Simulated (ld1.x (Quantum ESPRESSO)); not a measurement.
Scattering properties, ultrasoft potential for titanium

titanium, ultrasoft, made with ld1.x (Quantum ESPRESSO) 7.5 (PBEsol, scalar-relativistic). Core [Ne] 3s2, reference 3p6 3d2 4s1.75 4p0.25. Waves: 4s (bound): rcut 2.30, rcutus 3.05 bohr; 4s channel at 1.65 Ry: rcut 2.30, rcutus 3.05 bohr; 3p (bound): rcut 1.50, rcutus 1.55 bohr; 4p (bound): rcut 1.50, rcutus 1.55 bohr; 3d (bound): rcut 2.15, rcutus 2.55 bohr; 3d channel at 3.3 Ry: rcut 2.15, rcutus 2.55 bohr. Local part: all-electron potential smoothed inside 1.25 bohr (lloc = -2). Core correction: Bessel-smoothed model core inside 1.15 bohr. Augmentation charge: built from norm-conserving waves at rcut, not smoothed further.

The phase is arctan(r·u′/u) with u = r·R(r), unwrapped; energies in Ry, scanned from -5 to 5 Ry. A pole is an energy at which the radial function vanishes at the test radius. The pseudo phase is shifted by a multiple of π to meet the all-electron one at the reference energy, and phase errors are pseudo minus all-electron; the curves can meet again beyond the range given. Levels narrower than the energy grid can be missing from the lists of poles. Where the grid stepped over a known ghost or core level, its pole and its step of π were put in at the level’s energy.

```json
{"channel": "s", "radius (bohr)": "3.29", "reference energy (Ry)": "-0.34", "poles, all-electron": "-4.62, 0.76", "poles, pseudo": "-1.72, 0.75", "unbroken range about the reference energy with phases within 0.05 rad": "-1.7 to 2.7", "phase error 1 Ry above the reference energy (rad)": "-0.003"}
{"channel": "p", "radius (bohr)": "3.29", "reference energy (Ry)": "-0.12", "poles, all-electron": "-2.86, 1.45", "poles, pseudo": "-2.88, -1.92, 2.11", "unbroken range about the reference energy with phases within 0.05 rad": "not even at the reference energy", "phase error 1 Ry above the reference energy (rad)": "+0.176"}
{"channel": "d", "radius (bohr)": "3.29", "reference energy (Ry)": "-0.34", "poles, all-electron": "-0.23, 2.65", "poles, pseudo": "-0.23", "unbroken range about the reference energy with phases within 0.05 rad": "not even at the reference energy", "phase error 1 Ry above the reference energy (rad)": "+0.279"}
```

A Bessel basis up to 400 Ry misses an occupied level by 0.68 Ry, so cutoffs were not judged. Note: ghost state, extra bound levels that the all-electron valence spectrum of the same l lacks: s at -23.4 eV (other channels not judged). The potential misses its own reference levels by up to 0.4 eV.

Phases in the p channel:

```
E (Ry)  all-electron  pseudo
 -5.00         1.428   4.570
 -4.48         1.419   4.560
 -3.96         1.407   4.549
 -3.44         1.392   4.533
 -2.92         1.302   4.406
 -2.40        -1.778   1.359
 -1.88        -1.815  -1.758
 -1.36        -1.871  -1.853
 -0.84        -1.982  -1.946
 -0.32        -2.324  -2.168
  0.20        -3.809  -3.084
  0.72        -4.496  -4.263
  1.24        -4.671  -4.552
  1.76        -4.764  -4.664
  2.28        -4.846  -4.732
  2.80        -4.961  -4.786
  3.32        -5.261  -4.842
  3.84        -6.722  -4.921
  4.36        -7.515  -5.075
  4.88        -7.689  -5.605
```

The run behind this took 1.4 s (wall time) on one thread (processor not recorded).
